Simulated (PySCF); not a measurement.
# Adding and removing an electron: InAt

RHF-SCS-MP2; PySCF, scalar-relativistic core potentials, basis sets In cc-pVDZ-PP with ECP28, At cc-pVDZ-PP with ECP60. Neutral (RHF): singlet (closed shell), Re = 2.892 Å, ωe = 153 cm⁻¹, De = 3.11 eV.

InAt⁺ (UHF): doublet (π ↑), Re = 3.534 Å, ωe = 61.2 cm⁻¹. The energies at the minima are -450.80246 hartree for InAt and -450.50639 for InAt⁺.

**Question.** Work out the adiabatic ionisation energy, without and with harmonic zero-point energies (1 hartree = 27.2114 eV, 1 eV = 8065.5 cm⁻¹), and the change of the bond length.

**Answer.** At SCS-MP2: 0.29607 hartree = 8.056 eV between the minima; the zero-point term (61.2 − 153.0)/2 cm⁻¹ = -0.006 eV makes it 8.051 eV. Re changes by +64.2 pm against the neutral. The electron leaves a π orbital, and the ion is left as a loose complex of an ion and an atom.

Correlated steps freeze 8 core orbitals. Correlated levels converge slowly with the basis: in double zeta they bind strong bonds too weakly, by up to about 1 eV, and carry superposition errors of some tenths. Spin–orbit coupling is left out, which matters for elements this heavy, above all for dissociation energies. Where the molecule has an RHF reference, its open-shell atoms are computed with UHF. States were picked by a PBE0 search and need not be the measured ground states.

Neutral and ion stand on different kinds of reference determinant, which adds to the error of the difference.
